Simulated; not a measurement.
The indium ion In30+, 19 electrons, occupied as [Ar] 3d1 (the NIST ground configuration).

Method: scalar-relativistic Kohn-Sham, r2SCAN, spin-polarised, spherical densities, finite nucleus; open shells are filled with parallel spins first (spin-orbit coupling, left out, can overturn this in heavy ions); meta-GGA in the generalised Kohn-Sham scheme; Fermi nuclear charge, rms radius 4.6156 fm; computed with a radial shooting solver on a logarithmic mesh with Libxc functionals.

Energy parts (Ry):
| part | energy |
|---|---|
| total | -10495.49135 |
| kinetic | 10992.43151 |
| electron-nucleus | -23183.29708 |
| Hartree | 1916.84632 |
| exchange-correlation | -221.47210 |

Orbitals (lengths in bohr, moments of r in powers of bohr; <r^-3> diverges for s and p1/2; r(max) is where P^2 peaks; r(90%) holds 90 % of the orbital's charge):
orbital,occ.,eigenvalue (Ry),r(max),r(90%),<r^4>,<r^-3>
1s up,1,-2151.428,0.01922,0.0534,3.726e-06,-
1s down,1,-2151.427,0.01922,0.0534,3.726e-06,-
2s up,1,-412.7074,0.1082,0.196,0.0006209,-
2s down,1,-412.3530,0.1081,0.196,0.0006195,-
2p up,3,-381.7800,0.08663,0.180,0.0004428,4436
2p down,3,-381.5163,0.08660,0.180,0.0004414,4442
3s up,1,-147.9206,0.2989,0.464,0.01978,-
3s down,1,-147.5520,0.2992,0.465,0.01988,-
3p up,3,-137.8243,0.2891,0.462,0.01914,1020
3p down,3,-137.4283,0.2894,0.463,0.01925,1015
3d up,1,-124.4240,0.2337,0.427,0.01357,149.4
3d down,0,-123.9105,0.2340,0.428,0.01369,148.9

The highest occupied level is 3d up at -1692.9 eV. Spin moment in Bohr magnetons: 1. Summed over all electrons, <r^2> = 1.126 bohr^2, which gives a Langevin (diamagnetic) susceptibility term of -0.892 x 10^-6 cm^3/mol. The density falls to 0.001 e/bohr^3 at r = 0.92 bohr.

The calculation behind this needed 0.13 s on one thread (processor not recorded).
